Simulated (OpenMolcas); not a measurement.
Pa4+ among 6 point charges of -2 e arranged as a trigonal prism (D3h), with a polar angle of 50.1° against the regular 49.1°.

```
Program             : OpenMolcas
Method              : CASSCF
Basis               : ANO-RCC-VDZP [8s7p5d3f1g]
Scalar Hamiltonian  : DKH2, point nucleus
Active space        : 1 electron in 7 orbitals (5f)
State averaging     : 2S+1 = 2 odd, 7 roots
Spin-orbit coupling : state interaction with AMFI integrals over the reference wave functions
```

All point charges move together. At R = 2.62 Å the width of the lowest J multiplet is 2039 cm-1, and at R = 3.14 Å it is 1105 cm-1.

**Question.** A third run gives 1560 cm-1. What distance was it run at?

**Answer.** With a power law R^-n the two known points give n = -ln(1105 / 2039) / ln(3.14 / 2.62) = 3.38. Then R = 2.62 × (2039 / 1560)^(1/3.38) = 2.836 Å. The run was at 2.82 Å, so the estimate is off by +0.016 Å.

Point charges carry no covalency, so the field is a model and not that of real ligands. A group larger than the point group allows holds several states that coincide in this model. No measured value stands beside these numbers.

Time and hardware: 3 timed runs behind this took 3.8 to 8.4 s of wall time each, on one thread of Arm Neoverse V1 or Arm Neoverse V2 (where recorded). Launch command: `OMP_NUM_THREADS=1 MOLCAS_MEM=2252 MOLCAS_PROJECT=a pymolcas a.inp > a.log`. Some hosts were shared with other jobs.
